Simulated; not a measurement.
Ionisation ladder of lutetium, from Lu23+ to Lu26+. Each ion is in the ground configuration listed by NIST, and IE = E(next ion) - E(this ion). All-electron calculation, Dirac Kohn-Sham, PBE, spin-unpolarised, spherical densities, point nucleus; open shells fill j = l - 1/2 first. Program: a radial shooting solver on a logarithmic mesh with Libxc functionals.

species  configuration  IE, Delta-SCF (eV)  <r> HOMO (bohr)  IE, NIST (eV)    kind  error (eV)
Lu23+    [Kr] 4d10 4f2              667.55            0.484            670  theory        -2.4
Lu24+    [Kr] 4d10 4f1              714.04            0.476            713  theory        +1.0
Lu25+        [Kr] 4d10              941.76            0.485            941  theory        +0.8
Lu26+         [Kr] 4d9              988.12            0.480            985  theory        +3.1

Reference values: NIST Atomic Spectra Database (exp. = measured, semi-emp. = semi-empirical, theory = theoretical value adopted there). The ionisation energy per charge of the ion left behind rises most, in proportion, at Lu25+ ([Kr] 4d10), from 28.562 to 36.222 eV. Spin polarisation and multiplet splitting are left out, so open shells lie too high by an amount that depends on their filling.

Beside tabulated values, note that spin-unpolarised runs miss the spin-polarisation part of the exchange energy of open shells.

Time and hardware: 5 timed runs behind this needed 0.1 to 2.8 s of wall time each (median 0.11 s), on one thread (processor not recorded).
